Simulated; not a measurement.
# Molecular dynamics of CH₆SeSi

Input file:

```yaml
crystal:
  periodic: [false, false, false]
  atoms:
    - { symbol: C, position_ang: [-0.992667, 0.751093, -0.718173] }
    - { symbol: Si, position_ang: [-0.19474, -0.988865, -0.465934] }
    - { symbol: Se, position_ang: [1.725342, -0.29122, 1.340083] }
    - { symbol: H, position_ang: [-1.535051, 0.702028, -1.690347] }
    - { symbol: H, position_ang: [-0.269413, 1.588754, -0.778295] }
    - { symbol: H, position_ang: [-1.751265, 0.974038, 0.0593] }
    - { symbol: H, position_ang: [1.03564, -0.81386, -1.389864] }
    - { symbol: H, position_ang: [1.216198, -1.705074, 1.078645] }
    - { symbol: H, position_ang: [0.854354, -0.263194, 2.547484] }
basis:
  gaussian: { orbitals: def2-SVP }
hamiltonian:
  xc: pbe
  dispersion: d4
md:
  timestep: 0.5
  n_steps: 200
  ensemble: nve
  temperature: 300.0
  initial_velocities: maxwell_boltzmann
  seed: 7278
```

Run as:

```bash
$ dft run input.yaml --threads 2 --pin off --max-ram 3072MiB --backend cpu --events-out ev --progress --plain --runs-dir out
```

It starts at the highest image of a converged band. Of that band: Neighbouring images differ by up to 1.4 eV, so the band resolves the path poorly. A vibrational analysis at the climbing image gives one clearly imaginary mode, 514i cm⁻¹: a first-order saddle point.

Output, in part (step lines, the closing report, with atoms numbered from 0):

```
md step     0: t =     0.00 fs  T =   300.0 K  F+E_penalty+E_count = -74333.65750671 eV  E_kin = 0.271446 eV  conserved = -74333.38606071 eV  (28 SCF iters)
md step     1: t =     0.50 fs  T =   289.4 K  F+E_penalty+E_count = -74333.64766008 eV  E_kin = 0.261810 eV  conserved = -74333.38585028 eV  (29 SCF iters)
md step     2: t =     1.00 fs  T =   260.6 K  F+E_penalty+E_count = -74333.62112287 eV  E_kin = 0.235778 eV  conserved = -74333.38534493 eV  (29 SCF iters)
md step     3: t =     1.50 fs  T =   222.2 K  F+E_penalty+E_count = -74333.58576729 eV  E_kin = 0.201070 eV  conserved = -74333.38469765 eV  (29 SCF iters)
md step     4: t =     2.00 fs  T =   185.2 K  F+E_penalty+E_count = -74333.55170343 eV  E_kin = 0.167590 eV  conserved = -74333.38411334 eV  (30 SCF iters)
md step     5: t =     2.50 fs  T =   159.4 K  F+E_penalty+E_count = -74333.52805145 eV  E_kin = 0.144266 eV  conserved = -74333.38378560 eV  (30 SCF iters)
md step     6: t =     3.00 fs  T =   150.5 K  F+E_penalty+E_count = -74333.51994448 eV  E_kin = 0.136135 eV  conserved = -74333.38380945 eV  (29 SCF iters)
md step     7: t =     3.50 fs  T =   158.0 K  F+E_penalty+E_count = -74333.52705655 eV  E_kin = 0.142920 eV  conserved = -74333.38413680 eV  (29 SCF iters)
[... lines left out ...]
Total energy: -74333.58749136 eV, -2731.7089551921 hartree
Atom 0 at    -0.601579     0.856651    -0.509528 Å, force    -1.812581    -1.179486     0.841551 eV/Å
Atom 1 at    -0.122415    -1.117063    -0.381505 Å, force    -0.628902     1.010994     0.100303 eV/Å
Atom 2 at     1.599463    -0.258955     1.274589 Å, force     0.190658    -0.483555     0.300915 eV/Å
Atom 3 at    -1.261449     1.041871    -1.380140 Å, force    -0.196435    -0.164311    -0.106316 eV/Å
Atom 4 at     0.175057     1.582725    -0.604965 Å, force     1.304447     0.863328    -0.050498 eV/Å
Atom 5 at    -1.229093     1.144054     0.414996 Å, force     0.601208    -0.335052    -0.906672 eV/Å
Atom 6 at     1.116772    -1.056763    -1.276726 Å, force     0.168723     0.084581    -0.364577 eV/Å
Atom 7 at     2.484179    -1.206717     0.561543 Å, force     0.316435     0.044322     0.166320 eV/Å
Atom 8 at     1.451661    -1.236155     2.404782 Å, force     0.056447     0.159181     0.018974 eV/Å
Dipole moment:     0.516308     0.112398     0.470284 e Å
```

The steps, from the saved trajectory:

| time (fs) | T (K) | potential energy less start (eV) | conserved less start (meV/atom) |
| --- | --- | --- | --- |
| 0.0 | 300 | 0.000 | 0.00 |
| 3.0 | 150 | 0.138 | 0.25 |
| 6.0 | 207 | 0.085 | 0.05 |
| 9.0 | 134 | 0.152 | 0.22 |
| 12.0 | 205 | 0.087 | 0.13 |
| 15.0 | 239 | 0.056 | 0.12 |
| 18.0 | 234 | 0.062 | 0.17 |
| 21.0 | 320 | -0.017 | 0.07 |
| 24.0 | 303 | -0.001 | 0.24 |
| 27.0 | 450 | -0.135 | 0.05 |
| 30.0 | 363 | -0.055 | 0.24 |
| 33.0 | 435 | -0.122 | 0.02 |
| 36.0 | 312 | -0.009 | 0.21 |
| 39.0 | 332 | -0.028 | 0.09 |
| 42.0 | 272 | 0.027 | 0.18 |
| 45.0 | 275 | 0.024 | 0.14 |
| 48.0 | 268 | 0.030 | 0.11 |
| 51.0 | 214 | 0.079 | 0.18 |
| 54.0 | 264 | 0.033 | 0.06 |
| 57.0 | 181 | 0.110 | 0.26 |
| 60.0 | 304 | -0.003 | 0.05 |
| 63.0 | 237 | 0.059 | 0.25 |
| 66.0 | 368 | -0.062 | 0.03 |
| 69.0 | 323 | -0.019 | 0.18 |
| 72.0 | 365 | -0.058 | 0.10 |
| 75.0 | 312 | -0.009 | 0.16 |
| 78.0 | 293 | 0.007 | 0.16 |
| 81.0 | 325 | -0.022 | 0.07 |
| 84.0 | 222 | 0.072 | 0.21 |
| 87.0 | 255 | 0.041 | 0.04 |
| 90.0 | 89 | 0.194 | 0.29 |
| 93.0 | 202 | 0.089 | 0.04 |
| 96.0 | 125 | 0.161 | 0.25 |
| 99.0 | 271 | 0.026 | 0.03 |

The run went to its last step. The conserved energy stayed within 0.29 meV per atom of its start (net change 0.15 meV per atom), so the integration is sound. A run of 0.1 ps of so small a system gives no equilibrium averages. The orbitals stay closed-shell, which can raise the energy where a bond breaks towards radicals; this wasn't checked here.

Between its relaxed ends the band would form Se3–H8 and break Si2–H8. These pairs go: Se3–H8 1.53 → 1.48 Å, Si2–H8 2.21 → 2.77 Å. In the last frame they stand as after the step (other bonds may differ from the relaxed reactants and products). It ends as one piece, CH6SeSi. Pairs count as bonded within 1.25 times the sum of covalent radii (0.12 Å more for H–H).

Last frame:

```xyz
9
Properties=species:S:1:pos:R:3
C -0.602 0.857 -0.509
Si -0.122 -1.117 -0.382
Se 1.599 -0.259 1.275
H -1.261 1.042 -1.380
H 0.175 1.583 -0.605
H -1.229 1.144 0.415
H 1.117 -1.057 -1.277
H 2.484 -1.207 0.561
H 1.452 -1.236 2.405
```

The run took 110 s on 2 threads of AMD EPYC 9R45 96-Core Processor (Zen 5), on a shared host, peak memory 0.14 GiB.
